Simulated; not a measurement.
Input:

```yaml
crystal:
  periodic: [false, false, false]
  atoms:
    - { symbol: Al, position_ang: [0.0, 0.0, 0.0] }
    - { symbol: H, position_ang: [0.0, 0.0, 1.91] }
    - { symbol: "N", position_ang: [1.6627, 0.0, -0.96] }
    - { symbol: H, position_ang: [2.1293, -0.9179, -1.2118] }
    - { symbol: H, position_ang: [2.1141, 0.9179, -1.2382] }
    - { symbol: "N", position_ang: [-1.6627, 0.0, -0.96] }
    - { symbol: H, position_ang: [-2.3316, -0.8164, -0.8614] }
    - { symbol: H, position_ang: [-1.9118, 0.8164, -1.5886] }
    - { symbol: O, position_ang: [0.0932, 1.9717, 0.6559] }
    - { symbol: H, position_ang: [0.4919, 2.0, 1.5834] }
    - { symbol: H, position_ang: [0.0471, 0.9963, 1.8084] }
basis:
  gaussian: { orbitals: def2-SVP }
hamiltonian:
  xc: b3lyp
  dispersion: d4
relax:
  f_tol: 0.15
  max_steps: 25
  restrain:
    - { distance: [0, 8], at: 1.78, k: 30.0 }
    - { distance: [10, 1], at: 0.66, k: 30.0 }
    - { distance: [0, 1], at: 2.76, k: 30.0 }
    - { distance: [10, 8], at: 2.21, k: 30.0 }
```

Run as:

```bash
$ dft run input.yaml --threads 2 --pin off --max-ram 3072MiB --backend cpu --events-out ev --progress --plain --runs-dir out
```

Hardware: 2 threads of Arm Neoverse V1, with other jobs on the host.

Problem. Roughly how long does this run take, and how much memory?

Solution. 22 s, with a peak of 0.17 GiB, for 10 ionic steps.
